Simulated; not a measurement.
Program: an electronic-structure code.

Input file:

```yaml
crystal:
  periodic: [false, false, false]
  atoms:
    - { symbol: "N", position_ang: [-2.151968, -0.108423, 0.625868] }
    - { symbol: Ge, position_ang: [-0.299695, -0.267387, 0.977917] }
    - { symbol: B, position_ang: [0.983675, 0.063462, -0.67128] }
    - { symbol: O, position_ang: [2.278456, 0.526179, -0.588554] }
    - { symbol: O, position_ang: [0.468538, -0.203587, -1.911175] }
    - { symbol: H, position_ang: [-2.384667, 0.868016, 0.392392] }
    - { symbol: H, position_ang: [-2.396172, -0.654262, -0.213907] }
    - { symbol: H, position_ang: [-0.111491, -1.701498, 1.567604] }
    - { symbol: H, position_ang: [-0.015536, 0.742956, 2.138053] }
    - { symbol: H, position_ang: [2.570417, 0.705989, 0.323575] }
    - { symbol: H, position_ang: [1.123943, -0.028446, -2.619993] }
basis:
  gaussian: { orbitals: def2-SVP }
hamiltonian:
  xc: blyp
neb:
  order_check: false
  images: 9
  f_tol: 0.03
  max_iterations: 8
  max_displacement: 0.02
  optimiser: fire
  final_atoms:
    - { symbol: "N", position_ang: [-1.63759998, -0.5752671, 0.56737879] }
    - { symbol: Ge, position_ang: [0.31208924, -0.22481259, 1.58609447] }
    - { symbol: B, position_ang: [1.09575209, 0.13789114, -0.40759755] }
    - { symbol: O, position_ang: [2.35438711, 0.57150468, -0.78132359] }
    - { symbol: O, position_ang: [0.2458058, -0.17895519, -1.46726231] }
    - { symbol: H, position_ang: [-2.33042675, 0.15137863, 0.7908974] }
    - { symbol: H, position_ang: [-1.41319687, -0.53498272, -0.44460323] }
    - { symbol: H, position_ang: [-2.04671701, -1.49183876, 0.79145988] }
    - { symbol: H, position_ang: [-0.10546814, 1.33643522, 1.7408441] }
    - { symbol: H, position_ang: [2.91924637, 0.78092946, -0.01635465] }
    - { symbol: H, position_ang: [0.67162814, -0.02928378, -2.33903331] }
  initial_path: idpp
  relax_end_points: true
```

Run as:

```bash
$ dft run input.yaml --threads 2 --pin off --max-ram 3072MiB --backend cpu --events-out ev --progress --plain --runs-dir out
```

**Question.** What does the program answer?

**Answer.** The program refused the input.

```
Error: invalid value for `basis.gaussian`: such a run doesn't read neb.relax_end_points; remove what it names
```

Time and hardware: the BLYP/def2-SVP path search behind this (11 atoms in its input) lasted 0.03 s of wall time on 2 threads of Arm Neoverse N1. The host was shared with other jobs. The program was a development build.
